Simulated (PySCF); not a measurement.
Intended: C2H7OSi, charge +1, singlet, geometry from GFN2-xTB (a state made from the parent by changing its charge), PBE0/6-31G, TDA (PySCF).

PySCF was given this input:
```python
from pyscf import gto, scf, dft, tdscf

mol = gto.Mole()
mol.atom = '''
    C     1.68399275   -0.75627949    0.18662392
    Si   -0.01381638    0.00313002   -0.00052873
    C    -1.71508915   -0.72275243    0.29665424
    O     0.12122389    1.49745351   -0.49249098
    H     1.86753765   -1.08765356    1.20863016
    H     1.80838456   -1.62955485   -0.45361907
    H     2.45673801   -0.03061478   -0.07744533
    H    -2.32074442   -0.70398800   -0.61195803
    H    -2.26136387   -0.16000297    1.05668296
    H    -1.67002799   -1.75793249    0.63252440
    H    -0.47030742    2.22048985   -0.70715399
'''
mol.basis = '6-31g'
mol.charge = 1
mol.verbose = 4
mol.build()

mf = dft.RKS(mol)
mf.xc = 'pbe0'
mf.kernel()
td = mf.TDA()
td.nstates = 5
td.analyze()
td.kernel()
```

Output, abridged:

```
    S. Lehtola, C. Steigemann, M. J. T. Oliveira, and M. A. L. Marques,  SoftwareX 7, 1–5 (2018)
XC functionals = pbe0
    C. Adamo and V. Barone,  J. Chem. Phys. 110, 6158 (1999)
    M. Ernzerhof and G. E. Scuseria,  J. Chem. Phys. 110, 5029 (1999)
radial grids:
    Treutler-Ahlrichs [JCP 102, 346 (1995); DOI:10.1063/1.469408] (M4) radial grids

becke partition: Becke, JCP 88, 2547 (1988); DOI:10.1063/1.454033
pruning grids: <function nwchem_prune>
grids dens level: 3
symmetrized grids: False
atomic radii adjust function: <function treutler_atomic_radii_adjust>
small_rho_cutoff = 0
Set gradient conv threshold to 3.16228e-05
Initial guess from minao.
tot grids = 130160
init E= -444.999149730472
  HOMO = -0.3714190934192  LUMO = -0.089802592992219  gap/eV = 7.66318
cycle= 1 E= -444.400520377898  delta_E= 0.599  |g|= 0.701  |ddm|= 2.77
  HOMO = -0.436772038274828  LUMO = -0.268813854571604  gap/eV = 4.57037
cycle= 2 E= -444.175781259424  delta_E= 0.225  |g|= 1.26  |ddm|=  1.6
  HOMO = -0.542627839759311  LUMO = -0.283199124102323  gap/eV = 7.05941
cycle= 3 E= -444.507607152228  delta_E= -0.332  |g|= 0.171  |ddm|= 1.09
  HOMO = -0.546485214133674  LUMO = -0.271881896041487  gap/eV = 7.47234
cycle= 4 E= -444.514827872817  delta_E= -0.00722  |g|= 0.0412  |ddm|= 0.189
  HOMO = -0.541133719986467  LUMO = -0.268997515319803  gap/eV = 7.40520
cycle= 5 E= -444.515264744439  delta_E= -0.000437  |g|= 0.00448  |ddm|= 0.0335
  HOMO = -0.542067808557174  LUMO = -0.269981463570218  gap/eV = 7.40385
cycle= 6 E= -444.515270932183  delta_E= -6.19e-06  |g|= 0.00105  |ddm|= 0.00754
  HOMO = -0.541910271452899  LUMO = -0.26974458328922  gap/eV = 7.40601
cycle= 7 E= -444.515271287828  delta_E= -3.56e-07  |g|= 0.000269  |ddm|= 0.00169
  HOMO = -0.541916401416784  LUMO = -0.269746586182097  gap/eV = 7.40612
cycle= 8 E= -444.515271305603  delta_E= -1.78e-08  |g|= 9.33e-05  |ddm|= 0.000317
  HOMO = -0.541922678181937  LUMO = -0.26975612805807  gap/eV = 7.40603
cycle= 9 E= -444.515271308138  delta_E= -2.53e-09  |g|= 8.76e-06  |ddm|= 0.000105
  HOMO = -0.541922368733686  LUMO = -0.269755913021946  gap/eV = 7.40603
cycle= 10 E= -444.51527130816  delta_E= -2.21e-11  |g|= 1.97e-06  |ddm|= 1.14e-05
  HOMO = -0.541922159151806  LUMO = -0.269755906377334  gap/eV = 7.40602
Extra cycle  E= -444.515271308157  delta_E= 2.5e-12  |g|= 3.28e-06  |ddm|= 4.57e-06
converged SCF energy = -444.515271308157
Traceback (most recent call last):
  File "input.py", line 27, in <module>
  File "site-packages/pyscf/tdscf/rhf.py", line 416, in analyze
TypeError: unsupported operand type(s) for *: 'NoneType' and 'float'
```

Question: What went wrong, and how is it mended?

Answer: td.analyze() was called ahead of td.kernel(). The run stops with an error: `TypeError: unsupported operand type(s) for *: 'NoneType' and 'float'`. Mend: kernel first.
```diff
 td.nstates = 5
+td.kernel()
 td.analyze()
-td.kernel()
```
The mended run converges to -444.51527 Eh.
